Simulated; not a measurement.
Fm0.25+, 99.75 electrons, occupied as [Rn] 5f12.25 7s1.5 (fractional occupations, a model configuration).

Method: Dirac Kohn-Sham, PBE, spin-unpolarised, spherical densities, point nucleus; open shells are shared between the two j in proportion to 2j + 1; computed with a radial shooting solver on a logarithmic mesh with Libxc functionals.

Energy parts (eV):
| part | energy |
|---|---|
| total | -950307.39 |
| kinetic | 1232629.56 |
| electron-nucleus | -2517677.38 |
| Hartree | 350024.37 |
| exchange-correlation | -15283.94 |

Orbitals (lengths in bohr, moments of r in powers of bohr; <r^-3> diverges for s and p1/2; r(90%) holds 90 % of the orbital's charge):
orbital  occ.  eigenvalue (eV)   <1/r>  <r^-3>      <r^2>  r(90%)
1s1/2       2        -142567.4   145.0       -  0.0002039  0.0224
2s1/2       2        -27505.33   37.36       -   0.002964  0.0787
2p1/2       2        -26573.41   37.16       -   0.002003  0.0677
2p3/2       4        -20716.98   25.12   48050   0.003160  0.0828
3s1/2       2        -7119.867   13.41       -    0.01928   0.191
3p1/2       2        -6699.777   13.27       -    0.01718   0.184
3p3/2       4        -5320.753   10.07   12370    0.02321   0.212
3d3/2       4        -4685.333   9.977    2220    0.01722   0.188
3d5/2       6        -4420.950   9.396    1619    0.01880   0.196
4s1/2       2        -1897.314   5.743       -    0.08791   0.399
4p1/2       2        -1704.169   5.618       -    0.08686   0.400
4p3/2       4        -1329.811   4.524    3419     0.1126   0.454
4d3/2       4        -1032.120   4.351   586.4     0.1096   0.456
4d5/2       6        -965.8076   4.146   414.8     0.1174   0.471
4f5/2       6        -573.5260   3.908   107.6     0.1062   0.464
4f7/2       8        -555.1096   3.831   99.48     0.1098   0.471
5s1/2       2        -434.8545   2.604       -     0.3594   0.799
5p1/2       2        -355.5461   2.486       -     0.3836   0.830
5p3/2       4        -258.6819   2.066   878.5     0.4981   0.946
5d3/2       4        -144.4670   1.846   129.1     0.6029    1.06
5d5/2       6        -130.1881   1.763   89.44     0.6503    1.10
5f5/2    5.25          -6.2292   1.220   11.97      1.568    1.81
5f7/2       7          -4.3013   1.173   10.55      1.765    1.92
6s1/2       2         -60.1038   1.075       -      1.768    1.79
6p1/2       2         -36.8235  0.9466       -      2.238    2.04
6p3/2       4         -22.3766  0.7564   118.4      3.308    2.50
7s1/2     1.5          -5.0775  0.3276       -      16.59    5.67

The highest occupied level is 5f7/2 at -4.301 eV. The density falls to 0.001 e/bohr^3 at r = 4.79 bohr.

The calculation behind this took 0.26 s of wall time on one thread (processor not recorded).
